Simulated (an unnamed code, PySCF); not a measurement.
C3H12OSi2, SMILES [SiH2](CC)C[SiH2]O. Atoms are numbered in the order given.

```xyz
18

C     -3.4349    -0.4686    -0.4528
C     -2.0375     0.1525    -0.3305
Si    -0.8744    -0.7767     0.8372
C      0.7958     0.0988     0.9858
Si     1.6718     0.4457    -0.6396
O      3.2794     0.8629    -0.4343
H     -3.9475    -0.5035     0.5226
H     -3.3847    -1.5027    -0.8316
H     -4.0779     0.1027    -1.1422
H     -1.5550     0.2070    -1.3229
H     -2.1093     1.1975     0.0215
H     -1.5105    -0.8890     2.1868
H     -0.6575    -2.1634     0.3217
H      0.6455     1.0485     1.5302
H      1.4574    -0.5275     1.6107
H      0.9296     1.5277    -1.3592
H      1.6966    -0.7789    -1.4818
H      3.4626     1.6738     0.0538
```

Geometry optimised at B3LYP-D3(BJ)/def2-SVP. This is a generated structure with no PubChem entry under its InChIKey; it may be hypothetical. One conformer was computed; it need not be the lowest.

Two levels are set side by side: PBE-D3(BJ)/def2-SVP (unnamed code) and B3LYP-D3(BJ)/def2-SVP (unnamed code). Each level has its own optimised geometry; the coordinates shown are those of the second. Frequencies come from the Hessian of PySCF at each geometry. Differences are taken from unrounded values.

```tsv
quantity	B3LYP-D3(BJ)
mean bond length (Å)	1.384
bond C1–C2 (Å)	1.534
bond C2–Si3 (Å)	1.892
bond Si3–C4 (Å)	1.892
bond C4–Si5 (Å)	1.879
bond Si5–O6 (Å)	1.673
bond C1–H7 (Å)	1.102
bond C1–H8 (Å)	1.102
bond C1–H9 (Å)	1.102
bond C2–H10 (Å)	1.105
bond C2–H11 (Å)	1.105
bond Si3–H12 (Å)	1.496
bond Si3–H13 (Å)	1.495
bond C4–H14 (Å)	1.105
bond C4–H15 (Å)	1.105
bond Si5–H16 (Å)	1.496
bond Si5–H17 (Å)	1.486
highest harmonic wavenumber (cm⁻¹)	3875
mean harmonic wavenumber (cm⁻¹)	1285
zero-point energy (kcal/mol)	88.20
```

### Question
What does PBE-D3(BJ) give, and how far is it from B3LYP-D3(BJ)? (The exact figures need the calculation; the answer reports its results.)

### Answer

```csv
quantity,PBE-D3(BJ),PBE-D3(BJ) minus B3LYP-D3(BJ)
mean bond length (Å),1.393,0.009
bond C1–C2 (Å),1.534,0.000
bond C2–Si3 (Å),1.899,0.007
bond Si3–C4 (Å),1.899,0.007
bond C4–Si5 (Å),1.886,0.007
bond Si5–O6 (Å),1.687,0.013
bond C1–H7 (Å),1.110,0.007
bond C1–H8 (Å),1.110,0.007
bond C1–H9 (Å),1.110,0.007
bond C2–H10 (Å),1.113,0.008
bond C2–H11 (Å),1.113,0.008
bond Si3–H12 (Å),1.510,0.014
bond Si3–H13 (Å),1.509,0.013
bond C4–H14 (Å),1.112,0.007
bond C4–H15 (Å),1.112,0.007
bond Si5–H16 (Å),1.511,0.015
bond Si5–H17 (Å),1.500,0.014
highest harmonic wavenumber (cm⁻¹),3766,-109
mean harmonic wavenumber (cm⁻¹),1251,-35
zero-point energy (kcal/mol),85.82,-2.38
```

Exact exchange shortens and stiffens bonds; PBE has none. Differences between two approximate levels are no errors against the true value.
